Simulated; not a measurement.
Reactions of dimethyl carbonate.

Program: an electronic-structure code. Geometries: PBE0-D4/def2-TZVP. ΔE: electronic, gas phase. CBS: MP2 limit from def2 TZ/QZ plus the TZ coupled-cluster correction, frozen cores. This one scheme is used for every species. For Ge, Mg outer-core shells are correlated without core-valence functions, which leaves a few kJ/mol of doubt a bond. Scalar relativity is left out up to krypton. One conformer a species, not always the lowest.

**Question.** Order these by ΔE at CCSD(T)/CBS, lowest first. (Estimate.)
A. `COC(=O)OC` + `O[SiH2]O` → `C[SiH](O)O` + `COC(=O)O`
B. `COC(=O)OC` + `FC(F)F` → `COC(=O)C(F)(F)F` + CH₃OH
C. `COC(=O)OC` + `[OH][MgH]` → `C[O][MgH]` + `COC(=O)O`
D. `COC(=O)OC` + `[F][Ge][SH]` → `C[S][Ge][F]` + `COC(=O)O`
E. `COC(=O)OC` + `C#CO` → `C#COC(=O)OC` + CH₃OH
F. `COC(=O)OC` + `CCCO` → `CCCOC(=O)OC` + CH₃OH

**Answer.** A (-0.99 eV), D (-0.34 eV), F (0.00 eV), C (+0.17 eV), E (+0.41 eV), B (+0.61 eV).

Largest T1 diagnostic: 0.015, for `[F][Ge][SH]`.

Wall times of runs on species here: PBE0-D4/def2-TZVP vibrational analysis (14 runs), 4.2 s to 2.4 min each. They ran on 2 to 4 threads of various AMD EPYC, Arm Neoverse and Intel Xeon processors (where recorded), plus one NVIDIA H100 GPU for one of the runs. Some shared hosts and GPUs; development build.
